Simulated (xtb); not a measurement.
xtb input (GFN2-xTB):

```bash
xtb mol.xyz --gfn 2 --sp --chrg 0 --uhf 1
```
mol.xyz:
```
8

Br     2.12521054    -1.05376337    -0.30439747
C      0.38152169    -0.33431720    -0.11180157
C      0.12365410     0.89384275     0.35841581
Se    -1.67937006     1.32940442     0.43613511
C     -1.96353383    -0.40259968    -0.26068728
C     -0.80253637    -1.07168193    -0.46376397
H     -2.96545519    -0.75209500    -0.45043676
H     -0.75296495    -2.07740113    -0.85722346
```

End of the output:

```
         :::::::::::::::::::::::::::::::::::::::::::::::::::::
         ::                     SUMMARY                     ::
         :::::::::::::::::::::::::::::::::::::::::::::::::::::
         :: total energy             -16.701284854866 Eh    ::
         :: gradient norm              0.016042869127 Eh/a0 ::
         :: HOMO-LUMO gap              3.160072762141 eV    ::
         ::.................................................::
         :: SCC energy               -16.874718888933 Eh    ::
         :: -> isotropic ES            0.003103241175 Eh    ::
         :: -> anisotropic ES          0.000440507973 Eh    ::
         :: -> anisotropic XC          0.005374402769 Eh    ::
         :: -> dispersion             -0.008010285005 Eh    ::
         :: repulsion energy           0.173434034067 Eh    ::
         :: add. restraining           0.000000000000 Eh    ::
         :: total charge               0.000000000176 e     ::
         :::::::::::::::::::::::::::::::::::::::::::::::::::::

           -------------------------------------------------
          |                Property Printout                |
           -------------------------------------------------

    * Orbital Energies and Occupations

         #    Occupation            Energy/Eh            Energy/eV
      -------------------------------------------------------------
         1        2.0000           -0.8453639             -23.0035
       ...           ...                  ...                  ...
         4        2.0000           -0.6357391             -17.2993
         5        2.0000           -0.5933063             -16.1447
         6        2.0000           -0.5530620             -15.0496
         7        2.0000           -0.5445545             -14.8181
         8        2.0000           -0.5080575             -13.8249
         9        2.0000           -0.5007729             -13.6267
        10        2.0000           -0.4807931             -13.0830
        11        2.0000           -0.4656101             -12.6699
        12        2.0000           -0.4421337             -12.0311
        13        2.0000           -0.4208290             -11.4513
        14        2.0000           -0.4169680             -11.3463
        15        1.9905           -0.4000300             -10.8854
        16        1.0095           -0.3911997             -10.6451 (HOMO)
        17                         -0.2750692              -7.4850 (LUMO)
        18                         -0.2469285              -6.7193
        19                         -0.2067135              -5.6250
        20                         -0.2039741              -5.5504
        21                         -0.1137907              -3.0964
        22                          0.0253493               0.6898
        23                          0.0312903               0.8515
        24                          0.0326323               0.8880
        25                          0.0434022               1.1810
        26                          0.0625952               1.7033
        27                          0.0772075               2.1009
       ...                                ...                  ...
        36                          0.7368899              20.0518
      -------------------------------------------------------------
                  HL-Gap            0.1161305 Eh            3.1601 eV
             Fermi-level           -0.3643746 Eh           -9.9151 eV

     #   Z          covCN         q      C6AA      α(0)
     1  35 Br       1.021    -0.133   188.698    22.149
     2   6 C        3.059     0.084    26.076     8.374
     3   6 C        2.067    -0.050    32.301     9.181
     4  34 Se       2.246     0.040   234.413    26.678
     5   6 C        2.914    -0.040    28.992     8.829
     6   6 C        3.111    -0.036    28.738     8.782
     7   1 H        0.926     0.067     2.121     2.278
     8   1 H        0.926     0.069     2.094     2.263

 Mol. C6AA /au·bohr⁶  :       2856.201433
 Mol. C8AA /au·bohr⁸  :     132487.362267
 Mol. α(0) /au        :         88.533632

Wiberg/Mayer (AO) data.
largest (>0.10) Wiberg bond orders for each atom

 ---------------------------------------------------------------------------
     #   Z sym  total        # sym  WBO       # sym  WBO       # sym  WBO
 ---------------------------------------------------------------------------
     1  35 Br   1.155 --     2 C    0.982
     2   6 C    3.928 --     3 C    1.668     6 C    1.155     1 Br   0.982
     3   6 C    3.251 --     2 C    1.668     4 Se   1.292     5 C    0.119
     4  34 Se   2.781 --     3 C    1.292     5 C    1.185     6 C    0.112
     5   6 C    3.956 --     6 C    1.666     4 Se   1.185     7 H    0.956
                             3 C    0.119
     6   6 C    3.975 --     5 C    1.666     2 C    1.155     8 H    0.952
                             4 Se   0.112
     7   1 H    0.996 --     5 C    0.956
     8   1 H    0.995 --     6 C    0.952
 ---------------------------------------------------------------------------

Topologies differ in total number of bonds
Writing topology from bond orders to xtbtopo.mol

molecular dipole:
                 x           y           z       tot (Debye)
 q only:       -0.882      -0.037      -0.060
   full:       -1.265      -0.091      -0.102       3.234
molecular quadrupole (traceless):
                xx          xy          yy          xz          yz          zz
 q only:       -0.504       2.081       0.617       0.811       0.488      -0.113
  q+dip:       -1.676       5.060       1.084       1.892       0.587       0.592
   full:       -1.333       4.897       0.541       1.827       0.228       0.793

           -------------------------------------------------
          | TOTAL ENERGY              -16.701284854866 Eh   |
          | GRADIENT NORM               0.016042869127 Eh/α |
          | HOMO-LUMO GAP               3.160072762141 eV   |
           -------------------------------------------------
Note: The following floating-point exceptions are signalling: IEEE_DENORMAL
normal termination of xtb

------------------------------------------------------------------------
------------------------------------------------------------------------
 total:
 SCF:
```
